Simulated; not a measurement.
The mean radii <r> (bohr) of the occupied orbitals of an atom or ion are listed with their occupations. All-electron calculation, scalar-relativistic Kohn-Sham, LDA (Slater exchange, Perdew-Wang correlation), spin-unpolarised, spherical densities, finite nucleus; Fermi nuclear charge, rms radius of each element as measured or else 0.836 A^(1/3) + 0.57 fm. Program: a radial shooting solver on a logarithmic mesh with Libxc functionals.

| orbital | occ. | <r> |
|---|---|---|
| 1s | 2 | 0.01052 |
| 2s | 2 | 0.04411 |
| 2p | 6 | 0.04359 |
| 3s | 2 | 0.1147 |
| 3p | 6 | 0.1232 |
| 3d | 10 | 0.1133 |
| 4s | 2 | 0.2451 |
| 4p | 6 | 0.2722 |
| 4d | 10 | 0.2809 |
| 4f | 14 | 0.2680 |
| 5s | 2 | 0.4871 |
| 5p | 6 | 0.5600 |
| 5d | 10 | 0.6369 |
| 6s | 2 | 1.024 |
| 6p | 6 | 1.288 |
| 5f | 14 | 0.8011 |
| 7s | 2 | 2.670 |
| 6d | 5 | 1.986 |
| 7p | 1 | 4.335 |

Name the element and its charge.

Answer. Z = 108, hassium, charge 0: Hs in [Rn] 5f14 6d5 7s2 7p1. The 1s radius gives Z: for a bare nucleus <r> = (2 gamma + 1)/(2Z) with gamma = sqrt(1 - (Z/c)^2), 0.01033 bohr for Z = 108, and screening makes it slightly larger (0.01052 here). The occupations add up to 108, and the charge is Z minus that.

Run time: the calculation behind this took 0.17 s (wall time) on one thread (processor not recorded).
